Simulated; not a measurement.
Input:

Input:
```yaml
crystal:
  periodic: [false, false, false]
  atoms:
    - {symbol: Ta, position_ang: [-0.00000000, -0.00000000, -0.02360009]}
    - {symbol: H, position_ang: [0.00000000, 0.00000000, 1.72280677]}
basis:
  gaussian:
    orbitals: def2-TZVPD
hamiltonian:
  xc: {name: wB97X}
magnetization: {spin_polarized: true, initial_magnetization: 2}
```

### Question
Which total energy does the run end on?

### Answer
-57.43903 Eh (wB97X/def2-TZVPD). The basis has 52 functions.

The spin state was set by rule; other spins were not relaxed.
